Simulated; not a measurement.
V V, 19 electrons, occupied as [Ar] 3d1. Calculated with a radial shooting solver on a logarithmic mesh with Libxc functionals: scalar-relativistic Kohn-Sham, XLYP, spin-unpolarised, spherical densities, point nucleus.

Radial electron density D(r) = 4 pi r^2 rho(r):

r (bohr),D(r) (e/bohr)
0.00719,4.050
0.009067,5.870
0.01153,8.415
0.01465,11.70
0.01863,15.66
0.02349,19.83
0.02986,23.86
0.03796,26.70
0.04826,27.42
0.06086,25.87
0.07737,22.93
0.09836,20.92
0.125,22.08
0.1577,26.07
0.2005,29.62
0.2548,28.01
0.324,20.49
0.4086,12.32
0.5194,8.722
0.6603,10.08
0.8394,11.06
1.059,8.572
1.346,4.366
1.711,1.435
2.175,0.3007
2.743,0.04316
3.486,0.003447

D(r) has 3 maxima, at r = 0.0460, 0.214, 0.800 bohr, and minima at 0.103, 0.532 bohr, inside which lie 2.13, 10.44 electrons.

The run behind this took 0.07 s of wall time on one thread of Arm Neoverse V2. The host was shared with other jobs.
